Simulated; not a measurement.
Caution: the highest occupied level lies above zero: the isolated polyanion is unbound against loss of an electron, or held by its Coulomb barrier alone, so the level follows the basis.  By single points with r2SCAN-D4/def2-SVPD this is an excited spin state. This state lies 0.53 eV above the relaxed state of multiplicity 1. def2 core potentials replace the inner electrons of Y.

**C6H14N4Y2 (charge -2) with the pieces (SMILES) c1ccccc1 (charge -2, multiplicity 3)**

Computed with r2SCAN-D4/def2-SVPD // PBE-D3(BJ)/def2-SVP.

The highest occupied spin orbital is 4.13 eV, the total energy comes out as -532.2759 Ha and the cost comes out as around 6 core-minutes (rough).

```xyz
26

C      1.3207     0.0517     0.1115
C      0.3243     1.1356     0.0373
C     -1.0984     0.7185     0.1275
C     -1.4673    -0.6492    -0.0493
C     -0.4618    -1.6795    -0.3345
C      0.9523    -1.3104    -0.1026
H      2.3846     0.3168     0.1918
H      0.6076     2.1380     0.3895
H     -1.8762     1.4873     0.2426
H     -2.5320    -0.9216    -0.0944
H     -0.7532    -2.7372    -0.2747
H      1.7276    -2.0885    -0.1488
Y     -0.0726    -0.4622     2.2773
Y     -0.0224     0.0020    -2.1687
N      1.6407    -0.2466     3.6611
H      2.2947    -1.0110     3.8873
H      2.0202     0.6002     4.1095
N     -1.4185     0.8808     3.4130
H     -2.3057     1.3207     3.1312
H     -1.3814     0.9343     4.4425
N      1.7173    -0.1651    -3.5838
H      2.5821    -0.7121    -3.4608
H      1.8934     0.4287    -4.4076
N     -1.6964     0.5938    -3.5482
H     -1.7859     0.3358    -4.5419
H     -2.5938     1.0391    -3.3069
```
Charge -2, spin multiplicity 3.
